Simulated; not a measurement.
## Molecular dynamics of Cl2FGeH

Input file:

```yaml
crystal:
  periodic: [false, false, false]
  atoms:
    - { symbol: Ge, position_ang: [-0.004745, 0.008929, -0.058917] }
    - { symbol: F, position_ang: [0.017829, -0.030425, 1.65432] }
    - { symbol: Cl, position_ang: [2.021689, -0.023004, -0.699432] }
    - { symbol: H, position_ang: [-0.726733, 1.259727, -0.510893] }
    - { symbol: Cl, position_ang: [-0.99014, -1.761927, -0.699878] }
basis:
  gaussian: { orbitals: def2-SVP }
hamiltonian:
  xc: { name: BHLYP }
md:
  timestep: 0.5
  n_steps: 150
  ensemble: nvt_nose_hoover
  temperature: 300.0
  initial_velocities: maxwell_boltzmann
  seed: 284859
  nose_hoover: { tau: 300.0, chain_length: 5 }
```

Command:

```bash
$ dft run input.yaml --threads 1 --pin off --max-ram 2048MiB --backend cpu --events-out ev --progress --plain --runs-dir out
```

It starts from a relaxed structure.

Output, in part (one step line in 3, the closing report, with atoms numbered from 0):

```
md step     0: t =     0.00 fs  T =   300.0 K  F+E_penalty+E_count = -84281.24891521 eV  E_kin = 0.116334 eV  conserved = -84281.13258121 eV  (24 SCF iters)
md step     3: t =     1.50 fs  T =   289.4 K  F+E_penalty+E_count = -84281.24477876 eV  E_kin = 0.112216 eV  conserved = -84281.13256267 eV  (25 SCF iters)
md step     6: t =     3.00 fs  T =   263.7 K  F+E_penalty+E_count = -84281.23477712 eV  E_kin = 0.102248 eV  conserved = -84281.13252982 eV  (25 SCF iters)
md step     9: t =     4.50 fs  T =   234.1 K  F+E_penalty+E_count = -84281.22327924 eV  E_kin = 0.090763 eV  conserved = -84281.13251752 eV  (24 SCF iters)
md step    12: t =     6.00 fs  T =   205.2 K  F+E_penalty+E_count = -84281.21208287 eV  E_kin = 0.079557 eV  conserved = -84281.13252823 eV  (24 SCF iters)
md step    15: t =     7.50 fs  T =   174.2 K  F+E_penalty+E_count = -84281.20009225 eV  E_kin = 0.067567 eV  conserved = -84281.13253031 eV  (24 SCF iters)
md step    18: t =     9.00 fs  T =   141.6 K  F+E_penalty+E_count = -84281.18739136 eV  E_kin = 0.054900 eV  conserved = -84281.13249993 eV  (24 SCF iters)
md step    21: t =    10.50 fs  T =   117.7 K  F+E_penalty+E_count = -84281.17810298 eV  E_kin = 0.045651 eV  conserved = -84281.13246491 eV  (24 SCF iters)
md step    24: t =    12.00 fs  T =   114.0 K  F+E_penalty+E_count = -84281.17665930 eV  E_kin = 0.044203 eV  conserved = -84281.13247377 eV  (24 SCF iters)
md step    27: t =    13.50 fs  T =   127.5 K  F+E_penalty+E_count = -84281.18194443 eV  E_kin = 0.049455 eV  conserved = -84281.13251407 eV  (24 SCF iters)
md step    30: t =    15.00 fs  T =   145.1 K  F+E_penalty+E_count = -84281.18877712 eV  E_kin = 0.056277 eV  conserved = -84281.13253378 eV  (24 SCF iters)
md step    33: t =    16.50 fs  T =   159.6 K  F+E_penalty+E_count = -84281.19435188 eV  E_kin = 0.061875 eV  conserved = -84281.13252240 eV  (24 SCF iters)
md step    36: t =    18.00 fs  T =   173.7 K  F+E_penalty+E_count = -84281.19982485 eV  E_kin = 0.067372 eV  conserved = -84281.13251280 eV  (23 SCF iters)
md step    39: t =    19.50 fs  T =   190.2 K  F+E_penalty+E_count = -84281.20621447 eV  E_kin = 0.073761 eV  conserved = -84281.13252971 eV  (24 SCF iters)
md step    42: t =    21.00 fs  T =   203.0 K  F+E_penalty+E_count = -84281.21118873 eV  E_kin = 0.078726 eV  conserved = -84281.13255938 eV  (25 SCF iters)
md step    45: t =    22.50 fs  T =   202.3 K  F+E_penalty+E_count = -84281.21089676 eV  E_kin = 0.078451 eV  conserved = -84281.13256389 eV  (25 SCF iters)
md step    48: t =    24.00 fs  T =   186.7 K  F+E_penalty+E_count = -84281.20480028 eV  E_kin = 0.072409 eV  conserved = -84281.13253158 eV  (24 SCF iters)
md step    51: t =    25.50 fs  T =   166.7 K  F+E_penalty+E_count = -84281.19696775 eV  E_kin = 0.064626 eV  conserved = -84281.13250345 eV  (24 SCF iters)
md step    54: t =    27.00 fs  T =   151.1 K  F+E_penalty+E_count = -84281.19093001 eV  E_kin = 0.058599 eV  conserved = -84281.13251366 eV  (24 SCF iters)
md step    57: t =    28.50 fs  T =   137.4 K  F+E_penalty+E_count = -84281.18560534 eV  E_kin = 0.053277 eV  conserved = -84281.13253105 eV  (24 SCF iters)
md step    60: t =    30.00 fs  T =   120.1 K  F+E_penalty+E_count = -84281.17888660 eV  E_kin = 0.046591 eV  conserved = -84281.13251801 eV  (24 SCF iters)
md step    63: t =    31.50 fs  T =   103.6 K  F+E_penalty+E_count = -84281.17241559 eV  E_kin = 0.040169 eV  conserved = -84281.13248737 eV  (26 SCF iters)
md step    66: t =    33.00 fs  T =    97.7 K  F+E_penalty+E_count = -84281.17010338 eV  E_kin = 0.037884 eV  conserved = -84281.13247691 eV  (24 SCF iters)
md step    69: t =    34.50 fs  T =   105.9 K  F+E_penalty+E_count = -84281.17330100 eV  E_kin = 0.041079 eV  conserved = -84281.13249913 eV  (24 SCF iters)
md step    72: t =    36.00 fs  T =   121.0 K  F+E_penalty+E_count = -84281.17913835 eV  E_kin = 0.046910 eV  conserved = -84281.13252776 eV  (24 SCF iters)
md step    75: t =    37.50 fs  T =   133.6 K  F+E_penalty+E_count = -84281.18399773 eV  E_kin = 0.051796 eV  conserved = -84281.13252785 eV  (25 SCF iters)
md step    78: t =    39.00 fs  T =   143.7 K  F+E_penalty+E_count = -84281.18788032 eV  E_kin = 0.055730 eV  conserved = -84281.13250735 eV  (25 SCF iters)
md step    81: t =    40.50 fs  T =   157.6 K  F+E_penalty+E_count = -84281.19321615 eV  E_kin = 0.061096 eV  conserved = -84281.13251257 eV  (25 SCF iters)
md step    84: t =    42.00 fs  T =   173.0 K  F+E_penalty+E_count = -84281.19918983 eV  E_kin = 0.067072 eV  conserved = -84281.13255003 eV  (25 SCF iters)
md step    87: t =    43.50 fs  T =   177.8 K  F+E_penalty+E_count = -84281.20103858 eV  E_kin = 0.068944 eV  conserved = -84281.13257195 eV  (25 SCF iters)
md step    90: t =    45.00 fs  T =   164.9 K  F+E_penalty+E_count = -84281.19597284 eV  E_kin = 0.063941 eV  conserved = -84281.13255341 eV  (25 SCF iters)
md step    93: t =    46.50 fs  T =   140.2 K  F+E_penalty+E_count = -84281.18633595 eV  E_kin = 0.054376 eV  conserved = -84281.13252309 eV  (25 SCF iters)
md step    96: t =    48.00 fs  T =   114.0 K  F+E_penalty+E_count = -84281.17614277 eV  E_kin = 0.044226 eV  conserved = -84281.13251490 eV  (25 SCF iters)
md step    99: t =    49.50 fs  T =    89.5 K  F+E_penalty+E_count = -84281.16662528 eV  E_kin = 0.034725 eV  conserved = -84281.13252834 eV  (25 SCF iters)
md step   102: t =    51.00 fs  T =    62.9 K  F+E_penalty+E_count = -84281.15628501 eV  E_kin = 0.024406 eV  conserved = -84281.13253021 eV  (24 SCF iters)
md step   105: t =    52.50 fs  T =    34.5 K  F+E_penalty+E_count = -84281.14519575 eV  E_kin = 0.013365 eV  conserved = -84281.13249773 eV  (24 SCF iters)
md step   108: t =    54.00 fs  T =    15.3 K  F+E_penalty+E_count = -84281.13770612 eV  E_kin = 0.005919 eV  conserved = -84281.13246172 eV  (24 SCF iters)
md step   111: t =    55.50 fs  T =    17.0 K  F+E_penalty+E_count = -84281.13838413 eV  E_kin = 0.006593 eV  conserved = -84281.13247024 eV  (21 SCF iters)
md step   114: t =    57.00 fs  T =    37.1 K  F+E_penalty+E_count = -84281.14619906 eV  E_kin = 0.014380 eV  conserved = -84281.13250864 eV  (24 SCF iters)
md step   117: t =    58.50 fs  T =    63.0 K  F+E_penalty+E_count = -84281.15624750 eV  E_kin = 0.024431 eV  conserved = -84281.13252601 eV  (24 SCF iters)
md step   120: t =    60.00 fs  T =    88.3 K  F+E_penalty+E_count = -84281.16602594 eV  E_kin = 0.034251 eV  conserved = -84281.13251497 eV  (24 SCF iters)
md step   123: t =    61.50 fs  T =   115.8 K  F+E_penalty+E_count = -84281.17662239 eV  E_kin = 0.044896 eV  conserved = -84281.13250888 eV  (24 SCF iters)
md step   126: t =    63.00 fs  T =   146.7 K  F+E_penalty+E_count = -84281.18856640 eV  E_kin = 0.056876 eV  conserved = -84281.13253010 eV  (25 SCF iters)
md step   129: t =    64.50 fs  T =   173.5 K  F+E_penalty+E_count = -84281.19894663 eV  E_kin = 0.067296 eV  conserved = -84281.13256201 eV  (25 SCF iters)
md step   132: t =    66.00 fs  T =   185.7 K  F+E_penalty+E_count = -84281.20359410 eV  E_kin = 0.072021 eV  conserved = -84281.13256672 eV  (25 SCF iters)
md step   135: t =    67.50 fs  T =   181.7 K  F+E_penalty+E_count = -84281.20190347 eV  E_kin = 0.070447 eV  conserved = -84281.13253574 eV  (25 SCF iters)
md step   138: t =    69.00 fs  T =   171.2 K  F+E_penalty+E_count = -84281.19772517 eV  E_kin = 0.066375 eV  conserved = -84281.13251189 eV  (25 SCF iters)
md step   141: t =    70.50 fs  T =   161.9 K  F+E_penalty+E_count = -84281.19405482 eV  E_kin = 0.062771 eV  conserved = -84281.13252488 eV  (25 SCF iters)
md step   144: t =    72.00 fs  T =   150.2 K  F+E_penalty+E_count = -84281.18946497 eV  E_kin = 0.058242 eV  conserved = -84281.13254035 eV  (25 SCF iters)
md step   147: t =    73.50 fs  T =   131.5 K  F+E_penalty+E_count = -84281.18210957 eV  E_kin = 0.050975 eV  conserved = -84281.13252303 eV  (25 SCF iters)
md step   150: t =    75.00 fs  T =   111.3 K  F+E_penalty+E_count = -84281.17420222 eV  E_kin = 0.043162 eV  conserved = -84281.13248965 eV  (26 SCF iters)
Total energy: -84281.17434341 eV, -3097.2760292885 hartree
Atom 0 at     0.013142    -0.011847    -0.099916 Å, force    -0.520647     0.247353     1.622270 eV/Å
Atom 1 at     0.035508    -0.064103     1.663538 Å, force    -0.003970     0.034297    -1.346386 eV/Å
Atom 2 at     2.055121     0.043122    -0.657646 Å, force     0.005504    -0.163479    -0.169244 eV/Å
Atom 3 at    -0.735222     1.265433    -0.496234 Å, force     0.197818    -0.316590    -0.027329 eV/Å
Atom 4 at    -1.069453    -1.767601    -0.663022 Å, force     0.321295     0.198419    -0.079311 eV/Å
Dipole moment:    -0.113082     0.244237    -0.363886 e Å
```

The run went to its last step. The conserved energy stayed within 0.025 meV per atom of its start (net change 0.018 meV per atom), so the integration is sound. The mean temperature of the second half is 60 % below the set value. A run of 0.075 ps of so small a system gives no equilibrium averages.

The same pairs are bonded in the first frame and the last. Pairs count as bonded within 1.25 times the sum of covalent radii (0.12 Å more for H–H).

Last frame:

```xyz
5
Properties=species:S:1:pos:R:3
Ge 0.013 -0.012 -0.100
F 0.035 -0.064 1.663
Cl 2.055 0.043 -0.658
H -0.735 1.265 -0.496
Cl -1.069 -1.768 -0.663
```

Run time: 10 min on 1 thread of Arm Neoverse V1, with other jobs on the host, peak memory 0.18 GiB.
